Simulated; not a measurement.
Input (CCSD(T)/cc-pVDZ):

Input:
```yaml
crystal:
  periodic: [false, false, false]
  atoms:
    - {symbol: C, position_ang: [3.87072876, -0.02446223, 0.08312294]}
    - {symbol: C, position_ang: [2.52959462, -0.74711732, 0.00327468]}
    - {symbol: C, position_ang: [1.34278829, 0.21330464, 0.04432153]}
    - {symbol: C, position_ang: [-0.00105713, -0.51093071, -0.03569648]}
    - {symbol: C, position_ang: [-1.18546267, 0.47479876, 0.00716997]}
    - {symbol: C, position_ang: [-2.46489336, -0.29352834, -0.07451483]}
    - {symbol: O, position_ang: [-3.71642627, 0.66375230, -0.03510585]}
    - {symbol: H, position_ang: [3.99518177, 0.66994342, -0.75043278]}
    - {symbol: H, position_ang: [3.95660724, 0.54705225, 1.00967513]}
    - {symbol: H, position_ang: [4.69900391, -0.73236334, 0.05184959]}
    - {symbol: H, position_ang: [2.48332935, -1.33724423, -0.91710636]}
    - {symbol: H, position_ang: [2.44504268, -1.45921833, 0.82986686]}
    - {symbol: H, position_ang: [1.42057101, 0.92521490, -0.78373116]}
    - {symbol: H, position_ang: [1.38222772, 0.80306039, 0.96582591]}
    - {symbol: H, position_ang: [-0.08606914, -1.21864780, 0.79375714]}
    - {symbol: H, position_ang: [-0.04767062, -1.09631737, -0.95831961]}
    - {symbol: H, position_ang: [-1.14265769, 1.04936788, 0.93681742]}
    - {symbol: H, position_ang: [-1.10391635, 1.17279046, -0.83090170]}
    - {symbol: H, position_ang: [-2.67273307, -0.94272216, 0.77135812]}
    - {symbol: H, position_ang: [-2.63367948, -0.81830479, -1.01060879]}
    - {symbol: H, position_ang: [-3.73965127, 1.28278965, -0.78865313]}
    - {symbol: H, position_ang: [-3.77436702, 1.17219184, 0.79538332]}
basis:
  gaussian:
    orbitals: cc-pVDZ
total_charge: 1
magnetization: {spin_polarized: false}
correlation: {method: ccsd_t, electrons: outside_noble_gas}
```

Output:

```
Functional definition: HF
integrals: 0.57 GiB planned
1561 factors; integrals over basis functions are off by at most 1.2e-3 eV
0.69 GiB of device memory are held for the factors and their scratch space
mean field: 1.06 GiB planned
mean field evaluation 1: about -8444.0732 eV, gradient 4.9e1 eV
mean field evaluation 2: about -8444.3730 eV, gradient 4.9e1 eV
mean field evaluation 4: about -8450.7545 eV, gradient 4.5e0 eV
mean field evaluation 8: about -8450.8291 eV, gradient 3.0e-1 eV
mean field evaluation 16: about -8444.0689 eV, gradient 4.9e1 eV
mean field -8450.82946584 eV, -310.5622546917 hartree, gradient 7.9e-7 eV, S^2 0.000000; 0 other end points of the search recorded, 0 dependent functions left out
7 core orbitals not correlated
reference -8450.82946584 eV, -310.5622546917 hartree; 22, 22 occupied and 144, 144 virtual orbitals, 1561 factors
second order -28.57149569 eV of doubles, -0.00000000 eV of singles
coupled cluster: 3.27 GiB planned
cycle   1  -30.18110127 eV  change    -1.6e0 eV  update   1.0e-1
cycle   2  -30.93879977 eV  change   -7.6e-1 eV  update   3.0e-2
cycle   3  -31.05869739 eV  change   -1.2e-1 eV  update   1.2e-2
cycle   4  -31.06210098 eV  change   -3.4e-3 eV  update   3.1e-3
cycle   5  -31.06276335 eV  change   -6.6e-4 eV  update   1.4e-3
cycle   6  -31.06329898 eV  change   -5.4e-4 eV  update   4.0e-4
cycle   7  -31.06317151 eV  change    1.3e-4 eV  update   1.6e-4
cycle   8  -31.06310686 eV  change    6.5e-5 eV  update   6.2e-5
cycle   9  -31.06309592 eV  change    1.1e-5 eV  update   2.4e-5
perturbative correction -0.87922355 eV, -0.0323108693 hartree
Total energy: -8482.77178531 eV, -311.7361132809 hartree
```

It need not be the lowest isomer of its formula.
